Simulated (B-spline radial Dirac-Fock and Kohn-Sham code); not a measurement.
## Elastic and transport cross sections of americium for positrons

Calculated with a radial finite-basis atomic code, using relativistic (Dirac) partial waves in the static field of the Dirac-Fock atom, without polarisation or absorption potentials. Below a few hundred eV the neglected polarisation potential matters, most of all at small angles. σ_tr1 and σ_tr2 weight the cross section with 1 − P₁ and 1 − P₂ of cos θ; "backward" is the share scattered beyond 90°.

```
energy (eV)  σ (a₀²)  σ_tr1 (a₀²)  σ_tr2 (a₀²)  σ/σ_tr1  backward (%)
        112     30.7         5.40         9.10     5.69           5.2
        134     28.7         4.79         8.12     5.98           4.9
        174     25.9         4.02         6.86     6.45           4.4
       1470     10.6        0.744         1.41     14.3           1.6
       5760     5.51        0.188        0.384     29.3          0.66
       5900     5.44        0.183        0.375     29.7          0.65
       7280     4.87        0.145        0.301     33.5          0.55
       8620     4.45        0.120        0.251     37.0          0.48
      10800     3.93       0.0923        0.196     42.6          0.40
      20200        ?            ?            ?        ?             ?
      36400     1.94       0.0194       0.0448      100          0.13
      56300     1.50       0.0105       0.0250      142         0.077
      60300     1.44      0.00953       0.0228      151         0.071
      72200     1.29      0.00734       0.0177      176         0.057
      91300     1.13      0.00519       0.0127      217         0.043
      97800     1.09      0.00469       0.0116      231         0.039
```

Q: Fill in the row for 20.2 keV.

A: σ = 2.75 a₀², σ_tr1 = 0.0426 a₀², σ_tr2 = 0.0944 a₀², σ/σ_tr1 = 64.6, backward 0.23 %. The ratio σ/σ_tr1 is roughly the number of elastic collisions that randomise the direction.
